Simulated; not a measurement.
Constitutional and geometric isomers with formula C2H4N2. All species are isolated molecules in the gas phase. One relaxed conformer stands for each flexible species; it need not be the lowest. Strings in code marks are SMILES.

Quantity: electronic energy of isomers of C2H4N2 relative to `CNC#N`, in kcal/mol. The restricted reference of `[H]/N=C\C=N/[H]` is unstable towards unrestricted orbitals.

A: `[H]/N=C\N=C` (C–N–C–N torsion 67°)
B: `N=C=CN`
C: `CN=C=N`
D: `NC#CN`
E: `[H]/N=C\C=N/[H]` (N–C–C–N torsion 180°)

**Question.** Rank these by electronic energy of isomers of C2H4N2 relative to `CNC#N` (lowest first), as frozen-core MP2/cc-pVTZ // r2SCAN-D4/def2-TZVP gives it.

**Answer.** C (4.54 kcal/mol), E (12.9 kcal/mol), A (15.8 kcal/mol), B (26.3 kcal/mol), D (34.0 kcal/mol)
